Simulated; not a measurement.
Species: Cf67+. Configuration: [Ar] 3d10 4s2 4p1.

Method: scalar-relativistic Kohn-Sham, PBE, spin-polarised, spherical densities, finite nucleus; open shells are filled with parallel spins first (spin-orbit coupling, left out, can overturn this in heavy ions); Fermi nuclear charge, rms radius 5.84 fm (estimated from 0.836 A^(1/3) + 0.57 fm); computed with a radial shooting solver on a logarithmic mesh with Libxc functionals.

Energy parts (eV):
total: -785215.60
kinetic: 970053.14
electron-nucleus: -1863182.71
Hartree: 117608.84
exchange-correlation: -9694.88

Orbitals (lengths in bohr, moments of r in powers of bohr; <r^-3> diverges for s and p1/2):
orbital  occ.  eigenvalue (eV)      <r^2>  <1/r>  <r^-3>
1s up       1        -139880.6  0.0002179  138.0       -
1s down     1        -139878.9  0.0002179  138.0       -
2s up       1        -30289.74   0.003214  32.65       -
2s down     1        -30288.79   0.003214  32.65       -
2p up       3        -25394.82   0.002973  26.26   62770
2p down     3        -25393.42   0.002973  26.26   62760
3s up       1        -10791.88    0.01997  12.18       -
3s down     1        -10790.24    0.01997  12.18       -
3p up       3        -9433.090    0.02167  10.42   16360
3p down     3        -9431.212    0.02166  10.42   16360
3d up       5        -8416.380    0.01785  9.589    1722
3d down     5        -8414.693    0.01785  9.590    1722
4s up       1        -5340.311    0.07628  5.979       -
4s down     1        -5331.663    0.07626  5.982       -
4p up       1        -4828.628    0.08474  5.318    5947
4p down     0        -4819.897    0.08476  5.318    5949

The highest occupied level is 4p up at -4828.6 eV. For comparison, the ionisation energy in NIST's Atomic Spectra Database is 5190 eV (theoretical). In exact Kohn-Sham theory the highest level is minus the ionisation energy, but local and semilocal functionals leave it too shallow, through self-interaction and a potential that decays too fast; potentials with the right tail come closer.

Time and hardware: the run behind this took 0.16 s (wall time) on one thread (processor not recorded).
